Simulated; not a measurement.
Reactions of CH6AlInOS (`C[S][AlH][O][InH2]`).

Gas-phase electronic energies from the program, PBE0-D4/def2-TZVP geometries. CCSD(T)/CBS adds triple-zeta CCSD(T) − MP2 to the extrapolated MP2 energy (def2 sets, frozen cores). This one scheme is used for every species, atoms too. No spin–orbit coupling; open shells (•) take unrestricted orbitals. Spin–orbit coupling would lower the free atoms: a little for Al, C, O, S; strongly for In. Elements past krypton have def2 core potentials. Bonds to In are less sure, by a few kJ/mol each and by 10 to 20 or more in all where they break to atoms, as the def2 sets lack core-valence functions. One conformer a species, not always the lowest.

Order these by ΔE at CCSD(T)/CBS, lowest first. (Estimate.)
A. `C[S][AlH][O][InH2]` + `CF` → `C[S][AlH][CH2]F` + `[OH][InH2]`
B. `C[S][AlH][O][InH2]` + CH₄ → `[CH3][AlH][S]C` + `[OH][InH2]`
C. `C[S][AlH][O][InH2]` + H₂O → `C[S][AlH][OH]` + `[OH][InH2]`
D. `C[S][AlH][O][InH2]` → Al• + C• + 6 H• + In• + O• + S•
E. `C[S][AlH][O][InH2]` + H–F → `C[S][AlH][F]` + `[OH][InH2]`
F. `C[S][AlH][O][InH2]` + `CBCl` → `C[B](Cl)[InH2]` + `C[S][AlH][OH]`
G. `C[S][AlH][O][InH2]` + NH₃ → `[NH2][InH2]` + `C[S][AlH][OH]`

E (-6.9 kcal/mol), C (+4.6 kcal/mol), G (+8.9 kcal/mol), F (+17.3 kcal/mol), B (+38.2 kcal/mol), A (+42.7 kcal/mol), D (+832.6 kcal/mol).

Largest T1 diagnostic: 0.018, for Al•.

Wall times of runs on species here: PBE0-D4/def2-TZVP vibrational analysis (13 runs), 0.8 s to 4.1 min each. They ran on 2 to 4 threads of various AMD EPYC, Arm Neoverse and Intel Xeon processors (where recorded), plus one NVIDIA H100 GPU for one of the runs. Some shared hosts and GPUs; development build.
